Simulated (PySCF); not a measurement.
Isomers of C7H13OPSi, one GFN2-xTB conformer each. Single-point energies are computed at PBE0/pcSseg-1 (PySCF, gas phase, no added dispersion term), electronic only.

```json
{"SMILES": "Cc1oc([Si](C)(C)C)cp1", "GFN2-xTB relative energy (kJ/mol)": "129.3"}
{"SMILES": "CCC1=CC([SiH3])=C[P@]1(C)=O", "GFN2-xTB relative energy (kJ/mol)": "9.0"}
{"SMILES": "C=C(C1CC1)[Si@]1(P)CCO1", "GFN2-xTB relative energy (kJ/mol)": "158.6"}
{"SMILES": "O=[P@]1(C2CC2)CC=C([SiH3])C1", "GFN2-xTB relative energy (kJ/mol)": "0.0"}
{"SMILES": "C=CCC(=C)[Si@@]1(P)CCO1", "GFN2-xTB relative energy (kJ/mol)": "187.1"}
{"SMILES": "CCP(C[SiH3])c1ccoc1", "GFN2-xTB relative energy (kJ/mol)": "101.6"}
{"SMILES": "COc1cccp1[SiH](C)C", "GFN2-xTB relative energy (kJ/mol)": "150.8"}
```

Conformers: `[CH3:1][CH2:2][C:3]1=[CH:4][C:5]([SiH3:6])=[CH:7][P@:8]1([CH3:9])=[O:10]` with C1–C2–C3–C4 111°; `[CH2:1]=[C:2]([CH:3]1[CH2:4][CH2:5]1)[Si@:6]1([PH2:7])[CH2:8][CH2:9][O:10]1` with C1–C2–C3–C4 150°, C1–C2–Si6–P7 -112°, C2–Si6–P7–H 21° and 114°; `[O:1]=[P@:2]1([CH:3]2[CH2:4][CH2:5]2)[CH2:6][CH:7]=[C:8]([SiH3:9])[CH2:10]1` with O1–P2–C3–C4 -35°, P2–C3–C4–C5 106°, O1–P2–C6–C7 -147°, P2–C6–C7–C8 17°, C7–C8–C10–P2 -19°; `[CH2:1]=[CH:2][CH2:3][C:4](=[CH2:5])[Si@@:6]1([PH2:7])[CH2:8][CH2:9][O:10]1` with C1–C2–C3–C4 100°, C2–C3–C4–C5 116°, C3–C4–Si6–P7 -43°, C4–Si6–P7–H -36° and -128°; `[CH3:1][CH2:2][P:3]([CH2:4][SiH3:5])[c:6]1[cH:7][cH:8][o:9][cH:10]1` with C1–C2–P3–C4 76°, C2–P3–C4–Si5 165°, C2–P3–C6–C7 -57°; `[CH3:1][O:2][c:3]1[cH:4][cH:5][cH:6][p:7]1[SiH:8]([CH3:9])[CH3:10]` with C1–O2–C3–C4 2°, C6–P7–Si8–C9 -76°.

Problem. What does PBE0/pcSseg-1 give for the same structures?

Solution. 
| SMILES | PBE0/pcSseg-1 E (Eh) | PBE0/pcSseg-1 (kJ/mol) | GFN2-xTB (kJ/mol) | point group |
| --- | --- | --- | --- | --- |
| Cc1oc([Si](C)(C)C)cp1 | -979.93396 | 0.0 | 129.3 | C1 |
| COc1cccp1[SiH](C)C | -979.89858 | 92.9 | 150.8 | C1 |
| CCC1=CC([SiH3])=C[P@]1(C)=O | -979.89367 | 105.8 | 9.0 | C1 |
| O=[P@]1(C2CC2)CC=C([SiH3])C1 | -979.88985 | 115.8 | 0.0 | C1 |
| CCP(C[SiH3])c1ccoc1 | -979.88158 | 137.5 | 101.6 | C1 |
| C=CCC(=C)[Si@@]1(P)CCO1 | -979.88048 | 140.4 | 187.1 | C1 |
| C=C(C1CC1)[Si@]1(P)CCO1 | -979.87797 | 147.0 | 158.6 | C1 |

GFN2-xTB puts O=[P@]1(C2CC2)CC=C([SiH3])C1 lowest instead; measured from each level's own lowest isomer, the values differ by up to 129.3 kJ/mol (Cc1oc([Si](C)(C)C)cp1: 129.3 against 0.0). As drawn, the lowest has an aromatic ring, which the highest lacks; the highest has a three-membered ring, a four-membered ring and an Si–O bond, which the lowest lacks. Neighbours about 10 kJ/mol apart or less (CCC1=CC([SiH3])=C[P@]1(C)=O and O=[P@]1(C2CC2)CC=C([SiH3])C1; CCP(C[SiH3])c1ccoc1 and C=CCC(=C)[Si@@]1(P)CCO1; C=CCC(=C)[Si@@]1(P)CCO1 and C=C(C1CC1)[Si@]1(P)CCO1) can change places with a better method, another conformer or zero-point energy.

Problem. Which frontier levels, dipoles and rotational constants go with these structures?

Solution. 
| SMILES | HOMO (eV, PBE0/pcSseg-1) | LUMO (eV) | dipole (D) | A, B, C (MHz) |
| --- | --- | --- | --- | --- |
| Cc1oc([Si](C)(C)C)cp1 | -6.40 | -0.60 | 1.59 | 1687, 586.2, 509.0 |
| COc1cccp1[SiH](C)C | -5.96 | -0.57 | 1.74 | 1357, 810.5, 573.6 |
| CCC1=CC([SiH3])=C[P@]1(C)=O | -6.94 | -2.02 | 3.78 | 1448, 663.3, 535.4 |
| O=[P@]1(C2CC2)CC=C([SiH3])C1 | -7.46 | -0.44 | 3.45 | 1839, 589.0, 545.5 |
| CCP(C[SiH3])c1ccoc1 | -6.70 | 0.11 | 1.62 | 1107, 766.8, 528.5 |
| C=CCC(=C)[Si@@]1(P)CCO1 | -7.11 | -0.67 | 1.45 | 1127, 827.3, 692.6 |
| C=C(C1CC1)[Si@]1(P)CCO1 | -7.03 | -0.34 | 1.70 | 1204, 805.4, 676.0 |

Problem. As an exercise, what shares would exp(−E/RT) give at 2000 K from these electronic energies alone (no entropy, no degeneracies)?

Solution. RT = 16.629 kJ/mol: Cc1oc([Si](C)(C)C)cp1 99.3 %, COc1cccp1[SiH](C)C 0.4 %, CCC1=CC([SiH3])=C[P@]1(C)=O 0.2 %, O=[P@]1(C2CC2)CC=C([SiH3])C1 0.1 %, CCP(C[SiH3])c1ccoc1 under 0.1 %, C=CCC(=C)[Si@@]1(P)CCO1 under 0.1 %, C=C(C1CC1)[Si@]1(P)CCO1 under 0.1 %.

Cost: 7 timed runs behind this (PBE0/pcSseg-1 NMR shielding; inputs of 23 atoms) needed 50 s to 3.1 min of wall time each (median 85 s), on one thread of various AMD EPYC, Arm Neoverse and Intel Xeon processors (where recorded). Some hosts were shared, so the times are rough.
